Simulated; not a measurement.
Compare A (`[AlH2][O]CS[SiH3]`) with its isomer B (`C[SiH](S)[AlH][OH]`).

Calculated with an electronic-structure code (gas phase, PBE0-D4/def2-TZVP geometries, no zero-point term in ΔE). CBS: MP2 limit from def2 TZ/QZ plus the TZ coupled-cluster correction, frozen cores. Functionals use def2-TZVPP. B3LYP here is the variant with VWN-RPA as its local correlation; programs differ in this. Each species was taken in one conformer, which may not be the lowest. Close contacts that the SMILES don't draw, and that count in the energies: S···Al 2.50 Å in `[AlH2][O]CS[SiH3]`; Al···S 2.63 Å in `C[SiH](S)[AlH][OH]`.

Problem. Which isomer does CCSD(T)/CBS put lower? Give the gap. (An estimate is asked.)

Solution. Computed: B, by 121.4 kJ/mol.

Problem. Give E(B) − E(A) in kJ/mol with PBE-D4, B2PLYP, B3LYP-D4, r2SCAN-D4, HF/def2-TZVPP, CCSD/def2-TZVPP, PBE0-D4. (An estimate is asked.)

Solution. Computed: PBE-D4 -123.0, B2PLYP -119.6, B3LYP-D4 -113.6, r2SCAN-D4 -120.6, HF/def2-TZVPP -103.9, CCSD/def2-TZVPP -121.1, PBE0-D4 -123.3. None reverses the order clearly.

Largest T1 diagnostic: 0.013.

The D4 term adds +6.7 kJ/mol with B3LYP and +3.2 kJ/mol with PBE0; it sums over pairs of atoms, weighted by their polarisabilities, and B3LYP, whose exchange is more repulsive, gets the larger term. In def2-TZVPP, CCSD(T) changes the Hartree–Fock value by −15.9 kJ/mol (the triples alone add +1.2 kJ/mol) and MP2 changes it by −18.1 kJ/mol.

Wall-clock times of runs on species here (12 atoms): PBE-D4/def2-TZVPP single point (2 runs), 3.3 to 3.8 s each; r2SCAN-D4/def2-TZVPP single point (2 runs), 7 to 7.5 s each; B3LYP-D4/def2-TZVPP single point (2 runs), 7 to 8 s each; CCSD(T)/def2-TZVPP single point (2 runs), 3.7 to 4.1 min each. They ran on 4 threads of Arm Neoverse V1 or Arm Neoverse V2. The hosts were shared, and the program was a development build.
